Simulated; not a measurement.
Reactions of CH7GeNSi (`[SiH3][GeH]1[CH2][NH]1`).

Computed with an electronic-structure code on PBE0-D4/def2-TZVP structures; ΔE is electronic, products minus reactants. CCSD(T)/CBS adds triple-zeta CCSD(T) − MP2 to the extrapolated MP2 energy (def2 sets, frozen cores). This one scheme is used for every species. def2 core potentials past Kr. For Ge, Sn outer-core shells are correlated without core-valence functions, which leaves a few kJ/mol of doubt a bond. Scalar relativity is left out up to krypton. One conformer a species, not always the lowest.

Q: Order these by ΔE at CCSD(T)/CBS, lowest first. (Estimate.)
A. `[SiH3][GeH]1[CH2][NH]1` + `C=NC(=C)F` → `C=N/C(F)=C/[SiH3]` + `[CH2]1[NH][GeH2]1`
B. `[SiH3][GeH]1[CH2][NH]1` + `[AlH2][SH]` → `[AlH2][S][SiH3]` + `[CH2]1[NH][GeH2]1`
C. `[SiH3][GeH]1[CH2][NH]1` + `[OH][GeH]([F])[F]` → `[F][GeH]([F])[O][SiH3]` + `[CH2]1[NH][GeH2]1`
D. `[SiH3][GeH]1[CH2][NH]1` + `OB(F)F` → `FB(F)O[SiH3]` + `[CH2]1[NH][GeH2]1`
E. `[SiH3][GeH]1[CH2][NH]1` + `[OH][Sn][F]` → `[F][Sn][O][SiH3]` + `[CH2]1[NH][GeH2]1`

A: E (-82.1 kJ/mol), C (-67.9 kJ/mol), D (-56.9 kJ/mol), B (-31.1 kJ/mol), A (+25.3 kJ/mol).

Largest T1 diagnostic: 0.018, for `[OH][Sn][F]`.

Wall times of runs on species here (4 to 12 atoms): PBE0-D4/def2-TZVP relaxation (12 runs), 6 s to 1.8 min each; PBE0-D4/def2-TZVP vibrational analysis (8 runs), 15 s to 3.1 min each. They ran on 2 to 4 threads of various AMD EPYC, Arm Neoverse and Intel Xeon processors (where recorded). Some hosts were shared with other jobs. The program was a development build.
